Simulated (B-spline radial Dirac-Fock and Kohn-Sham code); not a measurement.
Internal conversion coefficients of Cf at 52.6 keV

Z = 98 (californium), transition energy 52.6 keV. Calculated with a B-spline atomic structure program, using a Dirac-Hartree-Slater potential of the neutral atom with a Latter tail (no hole, which puts coefficients of high multipoles low close above an edge), finite nucleus with surface currents. The K shell is not open to conversion at this energy. Subshells that would emit electrons below 1 keV are left out.

| subshell | electron energy (keV) | E5 | M2 | M3 | M4 | M5 |
| --- | --- | --- | --- | --- | --- | --- |
| L1 | 26.59 | 25000 | 1080 | 13100 | 117000 | 934000 |
| L2 | 27.49 | 1.63e+06 | 77.3 | 884 | 8640 | 79300 |
| L3 | 32.69 | 1.33e+06 | 455 | 60500 | 1.97e+06 | 3.88e+07 |
| M1 | 45.84 | 28900 | 311 | 5600 | 85400 | 1.24e+06 |
| M2 | 46.26 | 1.41e+06 | 27.2 | 469 | 7370 | 111000 |
| M3 | 47.48 | 712000 | 138 | 20800 | 894000 | 2.56e+07 |
| M4 | 48.12 | 2.68e+06 | 2.67 | 296 | 14800 | 515000 |
| M5 | 48.35 | 2.31e+06 | 0.103 | 425 | 146000 | 1.14e+07 |
| total |  | 1.33e+07 | 2280 | 113000 | 3.72e+06 | 9.60e+07 |

Question: For a pure M5 transition, what fraction of decays emits a photon?

Answer: 1/(1 + α) = 1.04e-08 with the total α = 9.60e+07; the total includes the outer subshells that are not listed.
